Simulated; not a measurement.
Ideal-gas functions of FH3O2Si2 (`O[Si]1(F)O[SiH2]1`) at 600 K and 1 bar, from a frequency run at PBE0-D4/def2-TZVP.

Molar mass 110.19 g/mol, point group C1 (symmetry number 1), electronic degeneracy 1, moments of inertia 84.894, 206.771, 246.889 u Å². Harmonic wavenumbers (cm⁻¹, unscaled): 133, 180, 271, 291, 294, 465, 508, 626, 637, 758, 798, 890, 947, 965, 1035, 2227, 2240, 3914.

Use S(trans) = R[1.5 ln M + 2.5 ln T − 1.1517]; rotational temperatures θ = 24.2544 K / I; S(rot) = R[ln(√π/σ · √(T³/θAθBθC)) + 1.5]; for each mode x = 1.438777 ν̃/T, S = R[x/(eˣ − 1) − ln(1 − e⁻ˣ)] and H = RT x/(eˣ − 1); 1 cm⁻¹ = 0.0119627 kJ/mol; R = 8.31446 J/(mol·K).

Problem. By hand: the entropy, in J/(mol·K).

Solution. Translation 182.0. Rotation: θ = 0.2857, 0.1173, 0.0982 K, giving 120.8. Vibration, mode by mode: 17.85, 15.36, 12.04, 11.47, 11.39, 7.83, 7.17, 5.68, 5.56, 4.40, 4.08, 3.43, 3.08, 2.98, 2.61, 0.25, 0.25, 0.01, in all 115.4. Electronic 0.0. Sum 418.2 J/(mol·K).

Problem. By hand: H − E and G − E in kJ/mol, counted from the electronic energy.

Solution. Zero-point energy ½ × 17179 × 0.0119627 = 102.8; thermal vibration 37.0; translation, rotation and pV give 4 RT = 20.0. H − E = 159.8 kJ/mol, and G − E = 159.8 − 600 × 418.2/1000 = -91.1 kJ/mol.

Vibration gives 28 % of the entropy, 17.9 J/(mol·K) of it from the mode under 150 cm⁻¹: soft modes count most, and the harmonic formula is weakest for them. The sum counts one conformer and one mirror image; others add a mixing term.

Wall-clock times of runs on this molecule (8 atoms): PBE0-D4/def2-TZVP relaxation, 54 s; PBE0-D4/def2-TZVP vibrational analysis, 2.6 min. They ran on 2 threads of Arm Neoverse V1. The hosts were shared with other jobs. The program was a development build.
